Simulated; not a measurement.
Reactions of C₄H₈O (`CC1(O)CC1`).

Program: an electronic-structure code. Geometries: PBE0-D4/def2-TZVP. ΔE: electronic, gas phase. CCSD(T)/CBS adds triple-zeta CCSD(T) − MP2 to the extrapolated MP2 energy (def2 sets, frozen cores). This one scheme is used for every species. Functionals use def2-TZVPP. def2 core potentials past Kr. For Cd outer-core shells are correlated without core-valence functions, which leaves a few kJ/mol of doubt a bond. Each species was taken in one conformer, which may not be the lowest.

| reaction | PBE-D4 (kJ/mol) | HF/CBS(def2) (kJ/mol) |
| --- | --- | --- |
| `CC1(O)CC1` + H–F → `OC1(F)CC1` + CH₄ | 8 | -1 |
| `CC1(O)CC1` → `C1CCOC1` | -42 | -56 |
| `CC1(O)CC1` + `[NH2][Cd][SH]` → `C[S][Cd][NH2]` + `OC1CC1` | 39 | 44 |
| `CC1(O)CC1` + `[CH2]1[CH2][AlH]1` → `[CH3][Al]1[CH2][CH2]1` + `OC1CC1` | -31 | -26 |
| `CC1(O)CC1` → `CC(C)C=O` | -66 | -87 |

Q: Give the CCSD(T)/CBS values in the same order. (Estimate.)

A: Computed: 25, -47, 45, -27, -69 kJ/mol.

Largest T1 diagnostic: 0.014, for `[NH2][Cd][SH]`.

Wall-clock times of runs on species here: CCSD(T)/def2-TZVPP single point (11 runs), 0.25 s to 8 min each. They ran on 2 to 4 threads of various Arm Neoverse and Intel Xeon processors (where recorded). Some shared hosts; development build.
